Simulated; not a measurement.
The numbers below are computed, except where a source is named.
All-electron atom: the barium ion Ba9+ in [Kr] 4d10 5s1.

Level of theory: Dirac Kohn-Sham, XLYP, spin-unpolarised, spherical densities, finite nucleus; Fermi nuclear charge, rms radius 4.8378 fm (a radial shooting solver on a logarithmic mesh with Libxc functionals).

Energy parts (eV):
| part | energy |
|---|---|
| total | -220960.76 |
| kinetic | 235893.62 |
| electron-nucleus | -531389.55 |
| Hartree | 79859.88 |
| exchange-correlation | -5324.71 |

Orbitals (lengths in bohr, moments of r in powers of bohr; r(max) is where P^2 peaks; r(90%) holds 90 % of the orbital's charge):
| orbital | occ. | eigenvalue (eV) | r(90%) | r(max) |
|---|---|---|---|---|
| 1s1/2 | 2 | -37363.16 | 0.0461 | 0.01642 |
| 2s1/2 | 2 | -6009.835 | 0.170 | 0.09301 |
| 2p1/2 | 2 | -5669.298 | 0.151 | 0.07105 |
| 2p3/2 | 4 | -5287.239 | 0.159 | 0.07612 |
| 3s1/2 | 2 | -1366.929 | 0.429 | 0.2665 |
| 3p1/2 | 2 | -1223.890 | 0.423 | 0.2530 |
| 3p3/2 | 4 | -1149.990 | 0.440 | 0.2641 |
| 3d3/2 | 4 | -898.8414 | 0.414 | 0.2131 |
| 3d5/2 | 6 | -883.0782 | 0.419 | 0.2163 |
| 4s1/2 | 2 | -365.7093 | 0.963 | 0.6239 |
| 4p1/2 | 2 | -313.4621 | 1.01 | 0.6354 |
| 4p3/2 | 4 | -297.7945 | 1.04 | 0.6592 |
| 4d3/2 | 4 | -211.9653 | 1.16 | 0.6857 |
| 4d5/2 | 6 | -209.2336 | 1.18 | 0.6935 |
| 4f5/2 | 0 | -112.9535 | 1.57 | 0.7464 |
| 4f7/2 | 0 | -112.6431 | 1.58 | 0.7502 |
| 5s1/2 | 1 | -140.0340 | 2.03 | 1.371 |
| 5p1/2 | 0 | -123.0737 | 2.18 | 1.460 |
| 5p3/2 | 0 | -119.5579 | 2.24 | 1.506 |
| 5d3/2 | 0 | -93.1035 | 2.60 | 1.740 |
| 5d5/2 | 0 | -92.5068 | 2.62 | 1.755 |
| 6s1/2 | 0 | -75.9475 | 3.49 | 2.575 |

The highest occupied level is 5s1/2 at -140.03 eV. The electron density at the nucleus is 3.229e+05 e/bohr^3. Summed over all electrons, <r^2> = 15.53 bohr^2, which gives a Langevin (diamagnetic) susceptibility term of -12.3 x 10^-6 cm^3/mol.

Time and hardware: the calculation behind this took 0.13 s of wall time on one thread of Arm Neoverse V2. The host was shared with other jobs.
